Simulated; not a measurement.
Basis sets compared for RuCp(CO)2(vinyl) (C₉H₈O₂Ru). The state is a singlet with charge 0. Geometry PBE0-D4/def2-SVP. The program on 4 threads of Arm Neoverse V1 on a shared host; times are rough, and most runs start from earlier orbitals.

```xyz
20

Ru   -0.199   -0.450    0.338
C    -0.125    1.808    0.445
C    -1.162    1.349    1.329
C    -2.146    0.697    0.550
C    -1.730    0.747   -0.826
C    -0.498    1.450   -0.878
H     0.764    2.367    0.731
H    -1.188    1.489    2.409
H    -3.065    0.247    0.922
H    -2.283    0.358   -1.679
H     0.090    1.640   -1.774
C    -0.846   -2.182    0.204
O    -1.273   -3.244    0.112
C     0.993   -0.965    1.659
O     1.737   -1.256    2.483
C     1.253   -0.945   -1.049
C     2.553   -0.639   -1.011
H     0.884   -1.449   -1.954
H     3.027   -0.147   -0.154
H     3.214   -0.875   -1.855
```

In the def2 sets Ru takes a core potential; there is no spin–orbit coupling.

Binding counts from free atoms (Ru quintet, C triplet, H doublet, O triplet) in the same basis, without a counterpoise term.

```
           level  functions  energy (Eh)  HOMO (eV)  LUMO (eV)  binding per atom (eV)  wall time
 PBE-D4/def2-SVP        225    -592.2765      -5.34      -1.67                   5.31        5 s
PBE0-D4/def2-SVP        225    -592.2359      -6.48      -0.70                   5.13      8.5 s
```

Q: Estimate the rows for PBE-D4/def2-TZVP, PBE0-D4/def2-TZVP (with forces).

A: 
```
                          level  functions  energy (Eh)  HOMO (eV)  LUMO (eV)  binding per atom (eV)  wall time
               PBE-D4/def2-TZVP        429    -592.8563      -5.45      -1.79                   5.25       11 s
PBE0-D4/def2-TZVP (with forces)        429    -592.8126      -6.52      -0.78                   5.07       33 s
```
